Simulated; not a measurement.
`[SiH3]OBC=S` + `CBN[SiH3]` → `CBN([SiH3])[SiH3]` + `OBC=S`  (ligand exchange at the Si–O bond)

Gas-phase electronic energies from the program, PBE0-D4/def2-TZVP geometries. CCSD(T)/CBS is the MP2 limit (def2-TZVPP, def2-QZVPP) plus CCSD(T) − MP2 in def2-TZVPP, frozen cores. Functionals use def2-TZVPP. B3LYP here is the variant with VWN-RPA as its local correlation; programs differ in this. HSE06 is defined as in plane-wave codes. One conformer a species, not always the lowest.

`[SiH3]OBC=S`:

```xyz
10

Si   -0.690   -0.674    1.685
O    -0.503   -0.185    0.109
B     0.551    0.322   -0.561
C     0.361    0.681   -2.078
S     1.553    1.303   -2.970
H    -1.765    0.147    2.287
H     0.582   -0.493    2.427
H    -1.085   -2.102    1.670
H     1.608    0.497   -0.021
H    -0.613    0.505   -2.546
```

`CBN[SiH3]`:

Cartesian coordinates in Å:
```
C -1.058 1.019 -0.805
B -1.164 -0.324 -0.004
N -0.043 -0.949 0.572
Si 1.611 -0.401 0.526
H -1.436 0.874 -1.823
H -0.055 1.449 -0.881
H -1.712 1.775 -0.356
H -2.233 -0.858 0.135
H -0.209 -1.812 1.068
H 2.118 -0.312 -0.868
H 2.421 -1.394 1.277
H 1.761 0.934 1.160
```

`CBN([SiH3])[SiH3]`:

Z-matrix (Å, degrees):
```
C
B 1 1.563
H 1 1.096 2 109.2
H 1 1.090 2 116.3 3 122.9
H 1 1.096 2 109.1 3 -114.2
N 2 1.420 1 126.9 3 -122.4
H 2 1.211 1 117.7 3 57.7
Si 6 1.748 2 127.9 1 0.8
Si 6 1.755 2 114.1 1 -179.2
H 8 1.481 6 110.9 2 4.2
H 8 1.486 6 109.9 2 -116.7
H 8 1.486 6 109.3 2 124.7
H 9 1.484 6 111.0 2 -62.9
H 9 1.483 6 110.9 2 59.0
H 9 1.489 6 107.3 2 178.0
```

`OBC=S`:

Cartesian coordinates in Å:
```
O -0.490 -1.326 -0.564
B -0.254 -0.005 -0.418
C 0.562 0.433 0.848
S 0.922 1.976 1.152
H -0.992 -1.542 -1.355
H -0.645 0.799 -1.215
H 0.898 -0.336 1.550
```

| level | ΔE (kJ/mol) | difference from CCSD(T)/CBS |
| --- | --- | --- |
| LDA (SPW92) | 36.1 | -7.9 |
| PBE-D4 | 37.4 | -6.6 |
| revPBE-D4 | 34.9 | -9.1 |
| BLYP-D4 | 45.1 | 1.1 |
| r2SCAN-D4 | 44.7 | 0.7 |
| B97M-V | 47.0 | 3.0 |
| PBE0-D4 | 39.6 | -4.4 |
| B3LYP-D4 | 46.9 | 2.9 |
| r2SCANh-D4 | 44.9 | 0.9 |
| r2SCAN0-D4 | 45.0 | 1.0 |
| HSE06-D4 | 39.5 | -4.5 |
| CAM-B3LYP-D4 | 50.2 | 6.2 |
| ωB97X-V | 45.5 | 1.5 |
| ωB97M-V | 43.9 | -0.1 |
| B2PLYP | 50.7 | 6.7 |
| PBE-QIDH | 43.0 | -1.0 |
| PBE | 42.2 | -1.8 |
| revPBE | 44.9 | 0.9 |
| BLYP | 54.7 | 10.7 |
| PBE0 | 43.7 | -0.3 |
| B3LYP | 54.6 | 10.6 |
| r2SCANh | 46.2 | 2.2 |
| r2SCAN0 | 46.5 | 2.5 |
| HSE06 | 43.5 | -0.5 |
| BHLYP | 57.0 | 13.0 |
| CAM-B3LYP | 54.5 | 10.5 |
| RPA@PBE/def2-TZVPP | 43.5 | -0.5 |
| HF/def2-SVP | 54.8 | 10.8 |
| MP2/def2-SVP | 37.8 | -6.2 |
| CCSD(T)/def2-SVP | 37.9 | -6.1 |
| HF/def2-TZVPP | 64.2 | 20.2 |
| MP2/def2-TZVPP | 42.6 | -1.4 |
| CCSD/def2-TZVPP | 46.7 | 2.7 |
| CCSD(T)/def2-TZVPP | 43.6 | -0.4 |
| HF/def2-QZVPP | 64.9 | 20.9 |
| MP2/def2-QZVPP | 43.1 | -0.9 |
| SCS-MP2/def2-QZVPP | 47.4 | 3.4 |
| HF/CBS(def2) | 65.0 | 21.0 |
| MP2/CBS(def2) | 43.1 | -0.9 |
| CCSD/CBS(def2) | 47.2 | 3.2 |
| CCSD(T)/CBS | 44.0 | 0 |

Largest T1 diagnostic among the species: 0.016.

Leaving LDA and LC-ωPBE aside and taking each functional with its dispersion term where it has one, the values spread over 15.8 kJ/mol, from revPBE-D4 to B2PLYP. LDA lies −6.1 kJ/mol from PBE without D4. At CCSD(T), def2-SVP lies −6.1 kJ/mol from the extrapolated value and def2-TZVPP −0.4 kJ/mol.

CCSD(T)/CBS has its own doubt, a few kJ/mol and more with outer-core shells, so smaller differences from it don't rank the levels.

Wall times of runs on species here (7 to 15 atoms): revPBE-D4/def2-TZVPP single point (4 runs), 1.1 to 8.6 s each on 2 to 4 threads, plus one NVIDIA H100 GPU for one of the runs; PBE-D4/def2-TZVPP single point (4 runs), 1.4 to 7 s each on 2 to 4 threads, plus one NVIDIA H100 GPU for one of the runs; B3LYP-D4/def2-TZVPP single point (4 runs), 2.3 to 9.5 s each on 2 to 4 threads, plus one NVIDIA H100 GPU for one of the runs; r2SCAN-D4/def2-TZVPP single point (4 runs), 2.4 to 9 s each on 2 to 4 threads, plus one NVIDIA H100 GPU for one of the runs; MP2/def2-QZVPP single point (4 runs), 12 to 26 s each on 2 to 4 threads, plus one NVIDIA H100 GPU for one of the runs; PBE0-D4/def2-TZVP vibrational analysis (4 runs), 68 s to 3.5 min each on 2 to 4 threads, plus one NVIDIA H100 GPU for one of the runs. They ran on various AMD EPYC, Arm Neoverse and Intel Xeon processors. The hosts and some GPUs were shared, and the program was a development build.
